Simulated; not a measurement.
Values are calculated unless marked as measured or tabulated.
Species: Db-. Configuration: [Rn] 5f14 6d4 7s2. Level of theory: scalar-relativistic Kohn-Sham, LDA (Slater exchange, Perdew-Wang correlation), spin-polarised, spherical densities, finite nucleus; open shells are filled with parallel spins first (spin-orbit coupling, left out, can overturn this in heavy ions); Fermi nuclear charge, rms radius 5.96 fm (estimated from 0.836 A^(1/3) + 0.57 fm); hard spherical wall at 3.5 bohr (a radial shooting solver on a logarithmic mesh with Libxc functionals).

Normalised radial functions P(r) = r R(r), r in bohr:

r          5f down
0.0006341   0.0000
0.0008458   0.0000
0.001119    0.0000
0.001481    0.0000
0.001975    0.0000
0.002613    0.0000
0.003457    0.0000
0.004575    0.0000
0.006101    0.0001
0.008073    0.0002
0.01068     0.0004
0.01425     0.0012
0.01885     0.0032
0.02494     0.0081
0.03327     0.0203
0.04401     0.0470
0.05824     0.1013
0.07705     0.1993
0.1028      0.3532
0.136       0.5258
0.1799      0.6297
0.24        0.5209
0.3175      0.1205
0.4201     -0.4733
0.5603     -0.9913
0.7414     -1.1503
0.9809     -0.9711
1.298      -0.6444
1.731      -0.3437
2.29       -0.1560
3.031      -0.0458

5f down: eigenvalue 2.609 eV, 1 radial node at r = 0.337 bohr, <r> = 0.907 bohr, 90 % of the charge inside 1.42 bohr.

Time and hardware: the calculation behind this took 0.25 s of wall time on one thread (processor not recorded).
